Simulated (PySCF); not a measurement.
# Does the structure fit the spectrum?

A compound C₈H₁₄Si gives the data below (simulated from a calculation) and was assigned the structure `C=C[SiH2]C1=C(CC)CC1`.

13C{1H} NMR (computed): δ 171.0 (C), 151.7 (CH), 115.5 (CH2), 113.8 (CH2), 49.1 (CH), 47.5 (CH), 29.5 (CH3), 16.9 (CH2).

1H NMR (300 MHz, computed): δ 6.33 (m, 1H), 5.35 (m, 1H), 5.33 (m, 1H), 4.94 (m, 1H), 4.94 (m, 1H), 4.87 (m, 1H), 4.51 (m, 1H), 2.68 (m, 1H), 2.49 (m, 1H), 1.98 (s, 3H), 1.94 (m, 1H), 1.41 (m, 1H).

[PySCF 2.14.0 with density-fitted response routines: GFN2-xTB geometry; shieldings: GIAO PBE0/pcSseg-1; non-relativistic; no solvent model; averaged over atoms made equivalent by symmetry, fast rotation or ring inversion; one computed conformer]

References, each an isolated molecule treated in the same way: 1H (31.72 ppm), 13C (186.93 ppm) vs TMS.

Question: Compare with the shifts computed for the proposed structure, pairing carbons in order of shift.

Answer: Atom-mapped SMILES (the numbers label the heavy atoms): `[CH2:1]=[CH:2][SiH2:3][C:4]1=[C:5]([CH2:6][CH3:7])[CH2:8][CH2:9]1`. Each H is labelled by its parent atom.

| atom | computed for proposal | given list | difference |
| --- | --- | --- | --- |
| C5 | 181.6 | 171.0 | +10.6 |
| C1 | 142.6 | 151.7 | -9.1 |
| C4 | 141.3 | 115.5 | +25.8 |
| C2 | 140.6 | 113.8 | +26.8 |
| C8 | 34.9 | 49.1 | -14.2 |
| C9 | 31.2 | 47.5 | -16.3 |
| C6 | 29.6 | 29.5 | +0.1 |
| C7 | 17.3 | 16.9 | +0.4 |

The rms difference is 16.0 ppm and the largest +26.8 ppm at C2 (alkene CH). The carbon types in order of shift don't match either: C, CH2, C, CH, CH2, CH2, CH2, CH3 for the proposal against C, CH, CH2, CH2, CH, CH, CH3, CH2 in the data. The proposal doesn't fit.

Question: Which isomer fits?

Answer: `C=C[C@@H]1[SiH2]C[C@H]1C(=C)C`.

Carbon types of the structure: 1 × C, 3 × CH, 3 × CH2, 1 × CH3, leaving 2 H on heteroatoms. δC 171.0: fully substituted alkene carbon. δC 151.7: alkene CH; the olefinic region. δC 115.5, 113.8: terminal =CH2 carbon; an sp2 carbon of a C=C bond. δH 6.33: hydrogen on an alkene CH; olefinic region.

Other isomers checked: CC#C/C=C(\[SiH3])C(C)C (rms 16.8 ppm); C#CC/C([SiH3])=C/CCC (rms 19.3 ppm).

The shifts were computed for this structure.

Shifts are as computed. Against solution values, carbons near 30 ppm lie about +3 ppm off and those near 130 ppm about +5 ppm. Of 1211 compounds with measured shifts, 218 miss one by over three times the rms of a fit or turn the order of signals round; such compounds aren't used in these exercises. No couplings were computed; multiplicities are counted from neighbouring protons, with m where these are inequivalent, close in shift, in a saturated or five-membered ring or joined by F or P, and br s for small geminal =CH2 splittings.

Time and hardware: 4 timed runs behind this (PBE0/pcSseg-1 NMR shielding; inputs of 23 atoms) took 37 s to 2.4 min of wall time each, on one thread of various Arm Neoverse and Intel Xeon processors. The hosts were shared, so the times are rough.
